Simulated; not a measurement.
Reactions of CH₆BClFNSi (`CNB(F)[SiH2]Cl`).

Computed with an electronic-structure code on PBE0-D4/def2-TZVP structures; ΔE is electronic, products minus reactants. CBS: MP2 limit from def2 TZ/QZ plus the TZ coupled-cluster correction, frozen cores. This one scheme is used for every species. DFT in def2-TZVPP. For Ge outer-core shells are correlated without core-valence functions, which leaves a few kJ/mol of doubt a bond. Scalar relativity is left out up to krypton. One conformer a species, not always the lowest.

```
                                                               reaction  HF/CBS(def2) (kJ/mol)  B2PLYP (kJ/mol)
    `CNB(F)[SiH2]Cl` + `N[SiH](F)CO` → `OCB(F)[SiH2]Cl` + `CN[SiH](N)F`                     62               70
              `CNB(F)[SiH2]Cl` + `CC(N)=O` → `CC(=O)N[SiH2]Cl` + `CNBF`                    -89              -77
            `CNB(F)[SiH2]Cl` + `O[SiH2]F` → `F[SiH2]O[SiH2]Cl` + `CNBF`                   -164             -135
          `CNB(F)[SiH2]Cl` + `FC[SiH3]` → `CNB(F)F` + `[SiH3]C[SiH2]Cl`                   -289             -274
                      `CNB(F)[SiH2]Cl` + CH₃NH₂ → `CNBF` + `CN[SiH2]Cl`                    -97              -84
        `CNB(F)[SiH2]Cl` + `CB[SiH2]S` → `CB[SiH2][SiH2]Cl` + `CNB(F)S`                    -13              -17
     `CNB(F)[SiH2]Cl` + `[NH2][GeH3]` → `NB(F)[SiH2]Cl` + `C[NH][GeH3]`                     10               12
`CNB(F)[SiH2]Cl` + `C=[CH][AlH][F]` → `C=[CH][AlH][SiH2]Cl` + `CNB(F)F`                     29               44
            `CNB(F)[SiH2]Cl` + `O[SiH2]S` → `O[SiH2]S[SiH2]Cl` + `CNBF`                    -84              -79
                    `CNB(F)[SiH2]Cl` + `CC=S` → `FB[SiH2]Cl` + `CNCC=S`                    218              229
```

(1) Give the CCSD(T)/CBS values in the same order. (Estimate.)

Largest T1 diagnostic: 0.016, for `CC=S`.

Results:

(1) The calculation gave: 68, -78, -131, -278, -80, -16, 12, 44, -82, 226 kJ/mol.

Wall times of runs on species here (6 to 13 atoms): PBE0-D4/def2-TZVPP single point (27 runs), 1 to 6.5 s each on 2 to 4 threads, plus one NVIDIA H100 GPU for 2 of the runs; PBE0-D4/def2-TZVP vibrational analysis (19 runs), 25 s to 3.5 min each on 2 to 4 threads. They ran on various AMD EPYC, Arm Neoverse and Intel Xeon processors (where recorded). Some hosts and some GPUs were shared, so the times are rough. The program was a development build.
